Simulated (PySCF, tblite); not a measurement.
Isomers of C6H14OSSi. Method: GFN2-xTB as coded in tblite; computed harmonic values from a numerical Hessian at the method's own geometry, unscaled. Against measured fundamentals such values can be off by several per cent, at times by over 20. Modes of hydrogen on silicon and sulfur can be 10 to 20 % off. One conformer each.

Electronic energies: PBE0/pcSseg-1 single points on the GFN2-xTB geometries (PySCF, gas phase).

```csv
SMILES,"electronic energy, lowest = 0 (kJ/mol)"
C=CSCO[Si](C)(C)C,21.7
C=C[Si@@H](S)OC(C)(C)C,0.0
CO[C@@H]1[C@@H](C)[Si@H]1CSC,279.7
CC(C)/C([SiH3])=C/[S@](C)=O,335.3
CCC[C@@H]1CS[C@H]1O[SiH3],116.9
CCO[C@@H]1[C@@H](C)[Si@@H]1SC,199.0
```

How do GFN2-xTB zero-point energies change the relative energies?

```json
{"SMILES": "C=C[Si@@H](S)OC(C)(C)C", "ZPE (kJ/mol)": "481.8", "of it from modes above 1550 cm⁻¹": "257.2", "electronic (kJ/mol)": "0.0", "with ZPE, lowest = 0 (kJ/mol)": "0.0", "lowest mode (cm⁻¹)": "17", "rings": "0"}
{"SMILES": "C=CSCO[Si](C)(C)C", "ZPE (kJ/mol)": "486.3", "of it from modes above 1550 cm⁻¹": "264.7", "electronic (kJ/mol)": "21.7", "with ZPE, lowest = 0 (kJ/mol)": "26.1", "lowest mode (cm⁻¹)": "17", "rings": "0"}
{"SMILES": "CCC[C@@H]1CS[C@H]1O[SiH3]", "ZPE (kJ/mol)": "486.1", "of it from modes above 1550 cm⁻¹": "237.5", "electronic (kJ/mol)": "116.9", "with ZPE, lowest = 0 (kJ/mol)": "121.1", "lowest mode (cm⁻¹)": "34", "rings": "1"}
{"SMILES": "CCO[C@@H]1[C@@H](C)[Si@@H]1SC", "ZPE (kJ/mol)": "490.8", "of it from modes above 1550 cm⁻¹": "247.5", "electronic (kJ/mol)": "199.0", "with ZPE, lowest = 0 (kJ/mol)": "208.0", "lowest mode (cm⁻¹)": "43", "rings": "1"}
{"SMILES": "CO[C@@H]1[C@@H](C)[Si@H]1CSC", "ZPE (kJ/mol)": "485.9", "of it from modes above 1550 cm⁻¹": "246.5", "electronic (kJ/mol)": "279.7", "with ZPE, lowest = 0 (kJ/mol)": "283.7", "lowest mode (cm⁻¹)": "22", "rings": "1"}
{"SMILES": "CC(C)/C([SiH3])=C/[S@](C)=O", "ZPE (kJ/mol)": "476.3", "of it from modes above 1550 cm⁻¹": "249.0", "electronic (kJ/mol)": "335.3", "with ZPE, lowest = 0 (kJ/mol)": "329.7", "lowest mode (cm⁻¹)": "51", "rings": "0"}
```

The zero-point energies span 14.5 kJ/mol, from `CC(C)/C([SiH3])=C/[S@](C)=O` to `CCO[C@@H]1[C@@H](C)[Si@@H]1SC`. The order is unchanged.

And how do the electronic energies of GFN2-xTB itself compare?

`C=C[Si@@H](S)OC(C)(C)C` 29.7; `C=CSCO[Si](C)(C)C` 172.3; `CCC[C@@H]1CS[C@H]1O[SiH3]` 0.0; `CCO[C@@H]1[C@@H](C)[Si@@H]1SC` 263.4; `CO[C@@H]1[C@@H](C)[Si@H]1CSC` 363.0; `CC(C)/C([SiH3])=C/[S@](C)=O` 263.2 kJ/mol, lowest = 0. Against the energies above, taken from the same isomer `C=C[Si@@H](S)OC(C)(C)C`, the largest difference is 146.6 kJ/mol.

What do entropy and thermal enthalpy add at 298.15 K and 1 bar (rigid rotor, harmonic oscillator, one conformer each)?

```
                       SMILES  point group  symmetry number  S (J/(mol K))  H − H(0) (kJ/mol)  ZPE + H − H(0) − TS (kJ/mol)
    CCC[C@@H]1CS[C@H]1O[SiH3]           C1                1          465.6              34.16                         381.4
CCO[C@@H]1[C@@H](C)[Si@@H]1SC           C1                1          483.0              37.33                         384.1
  CC(C)/C([SiH3])=C/[S@](C)=O           C1                1          462.0              36.31                         374.8
```

Not tabulated: `C=C[Si@@H](S)OC(C)(C)C` (lowest mode only 17 cm⁻¹); `C=CSCO[Si](C)(C)C` (lowest mode only 17 cm⁻¹); `CO[C@@H]1[C@@H](C)[Si@H]1CSC` (lowest mode only 22 cm⁻¹).

Wall time of the runs with 23 atoms in the input: PBE0/pcSseg-1 NMR shielding in PySCF (6 runs), 34 s to 3.2 min each. They ran on one thread of various AMD EPYC, Arm Neoverse and Intel Xeon processors. The hosts were shared with other jobs, which can slow a run.
